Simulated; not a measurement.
Program: an electronic-structure code.

input.yaml

```yaml
crystal:
  periodic: [false, false, false]
  atoms:
    - { symbol: Al, position_ang: [-0.743608, -0.30544, -0.212387] }
    - { symbol: O, position_ang: [-0.465116, -0.355206, 1.438924] }
    - { symbol: Si, position_ang: [-0.642374, -1.1409, 2.849581] }
    - { symbol: H, position_ang: [-0.062585, -2.402026, 2.927895] }
    - { symbol: H, position_ang: [-0.014889, -0.307662, 3.870392] }
    - { symbol: H, position_ang: [-1.959424, -1.427722, 3.287942] }
    - { symbol: O, position_ang: [0.660202, -0.439498, -1.18208] }
    - { symbol: Si, position_ang: [2.21236, -0.800694, -0.624065] }
    - { symbol: H, position_ang: [2.264523, -1.699936, 0.561311] }
    - { symbol: H, position_ang: [2.824052, -1.731045, -1.545457] }
    - { symbol: H, position_ang: [3.093746, 0.274144, -0.129054] }
    - { symbol: O, position_ang: [-2.015598, 0.765764, -0.594022] }
    - { symbol: H, position_ang: [-2.805511, 0.187477, -0.265443] }
basis:
  gaussian: { orbitals: STO-3G }
hamiltonian:
  xc: pbe0
md:
  timestep: 0.5
  n_steps: 25
  ensemble: nve
  temperature: 700.0
  initial_velocities: maxwell_boltzmann
  seed: 106721
  friction: 0.01
```

Run as:

```bash
$ dft run input.yaml --threads 1 --pin off --max-ram 2048MiB --backend cpu --events-out ev --progress --plain --runs-dir out
```

Task: What happens when this is run?

Result: The input was rejected before any iteration.

```
Error: invalid value for `md.friction`: only applies to ensemble: nvt_langevin or npt_langevin — drop it or switch ensemble
```

Run time: the PBE0/STO-3G dynamics run behind this (13 atoms in its input) lasted 0.02 s of wall time on one thread of Arm Neoverse V2. The host was shared, and the program was a development build.
